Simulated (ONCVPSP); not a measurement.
## Pseudopotential generation for Tb: ONCV, PBE, scalar-relativistic.

```json
{"Element": "Tb", "Generator": "ONCVPSP 4.0.1", "Type": "optimised norm-conserving Vanderbilt (ONCV)", "Functional": "PBE", "Relativity": "scalar-relativistic", "Frozen core": "[Kr] 4d10", "Valence charge": "19", "Reference configuration": "4f9 5s2 5p6 6s2", "Partial waves": "5s+6s: rc 1.75 bohr, ncon 4, nbas 8, qcut 6.2 1/bohr, 2 projectors; 5p: rc 1.70 bohr, ncon 4, nbas 7, qcut 5 1/bohr, 2 projectors, debl 3.5 Ha; d scattering state at 0.14 Ha: rc 1.50 bohr, ncon 3, nbas 8, qcut 5.5 1/bohr, 1 projector; 4f: rc 0.85 bohr, ncon 4, nbas 9, qcut 23 1/bohr, 3 projectors, debl 1.6 Ha", "Local potential": "polynomial inside 0.85 bohr (lpopt 1, dvloc0 1 Ha)", "Core correction": "Teter function fitted to the true core (icmod 2), fcfact 0.45"}
```

Q: Does the generator finish with these settings?

A: No. ONCVPSP 4.0.1 stopped with "sratom123: lschfb convergence ERROR n,l,iter= 4 3 4": the all-electron bound-state solver failed for one shell.

Cost: the ONCVPSP run behind this lasted 0.09 s of wall time on one thread (processor not recorded).
